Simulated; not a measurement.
Task: The table gives one normalised radial function P(r) = r R(r) of Lr+ in [Rn] 5f14 7s2 (r in bohr). Calculated with a radial shooting solver on a logarithmic mesh with Libxc functionals: scalar-relativistic Kohn-Sham, PBE, spin-unpolarised, spherical densities, finite nucleus; Fermi nuclear charge, rms radius 5.95 fm (estimated from 0.836 A^(1/3) + 0.57 fm); hard spherical wall at 4 bohr.

| r | P |
|---|---|
| 0.001761 | 0.0002 |
| 0.002034 | 0.0003 |
| 0.002349 | 0.0005 |
| 0.002713 | 0.0007 |
| 0.003133 | 0.0010 |
| 0.00359 | 0.0014 |
| 0.004146 | 0.0021 |
| 0.004788 | 0.0030 |
| 0.005529 | 0.0043 |
| 0.006386 | 0.0062 |
| 0.007375 | 0.0089 |
| 0.008517 | 0.0128 |
| 0.009836 | 0.0183 |
| 0.01136 | 0.0260 |
| 0.01301 | 0.0360 |
| 0.01503 | 0.0504 |
| 0.01736 | 0.0699 |
| 0.02005 | 0.0958 |
| 0.02315 | 0.1297 |
| 0.02674 | 0.1728 |
| 0.03088 | 0.2260 |
| 0.03566 | 0.2892 |
| 0.04118 | 0.3604 |
| 0.04718 | 0.4311 |
| 0.05449 | 0.5019 |
| 0.06293 | 0.5570 |
| 0.07268 | 0.5810 |
| 0.08394 | 0.5561 |
| 0.09694 | 0.4661 |
| 0.1119 | 0.3016 |
| 0.1293 | 0.0669 |
| 0.1493 | -0.2142 |
| 0.1711 | -0.4815 |
| 0.1976 | -0.7073 |
| 0.2282 | -0.8090 |
| 0.2635 | -0.7353 |
| 0.3043 | -0.4705 |
| 0.3514 | -0.0481 |
| 0.4059 | 0.4517 |
| 0.4687 | 0.9218 |
| 0.5413 | 1.2602 |
| 0.6202 | 1.4009 |
| 0.7163 | 1.3550 |
| 0.8272 | 1.1559 |
| 0.9553 | 0.8797 |
| 1.103 | 0.6000 |
| 1.274 | 0.3666 |
| 1.472 | 0.1998 |
| 1.699 | 0.0963 |
| 1.963 | 0.0406 |
| 2.249 | 0.0157 |
| 2.597 | 0.0049 |
| 2.999 | 0.0013 |
| 3.464 | 0.0003 |
| 4 | 0.0000 |

Which n and l does it have? It may be an empty orbital.

Result: n = 5, l = 2: the number of nodes gives n - l - 1 = 2, the rise at small r (about r^(l+1), flatter next to the nucleus through relativity) gives l, and the extent must fit the shell. The curve is that of 5d. 5d: eigenvalue -161.51 eV, 2 radial nodes at r = 0.134, 0.357 bohr, <r> = 0.702 bohr, 90 % of the charge inside 1.02 bohr.

Cost: the run behind this took 0.19 s of wall time on one thread (processor not recorded).
